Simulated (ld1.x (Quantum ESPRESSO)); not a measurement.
radium: TM pseudisation with PBE, scalar-relativistic reference atom.

Ra, norm-conserving Troullier–Martins (Kleinman–Bylander form), made with ld1.x (Quantum ESPRESSO) 7.5 (PBE, scalar-relativistic). Core [Rn], reference 6d0.5 7s1.5 7p0. Waves: 7p (bound, empty): rc 4.08 bohr; 6d (bound): rc 4.20 bohr; 7s (bound): rc 3.60 bohr. Local part: the s channel. Core correction: a·sin(br)/r model core, default radius (core density twice the valence density).

Poles of the logarithmic derivatives, all-electron (AE) and pseudo (PS). s: poles at 0.5, 3.5 (AE) and 0.4, 2.0, 4.4 (PS) Ry. p: poles at -1.2, 1.2, 4.6 (AE) and 0.9, 4.6 (PS) Ry. d: poles at 0.2, 2.5 (AE) and 0.2, 3.0 (PS) Ry. Test radius 4.56 bohr.

* Cutoffs needed: 6 Ry and 8 Ry (the cutoffs (Ry, on a coarse ladder) from which the occupation-weighted sum of valence levels, in a spherical-Bessel basis at the reference potential, stays within 10 and 1 mRy of its value at 400 Ry)
* Ghost test: no extra level below or beside the all-electron valence levels (p, d, s, f tested) (spherical-Bessel basis up to 400 Ry, 20 bohr box)
* Largest excitation error: -43 meV (all-electron minus pseudo) for 6d0 7s0 7p2, out of 7 test configurations

Time and hardware: the run behind this took 1.6 s of wall time on one thread (processor not recorded).
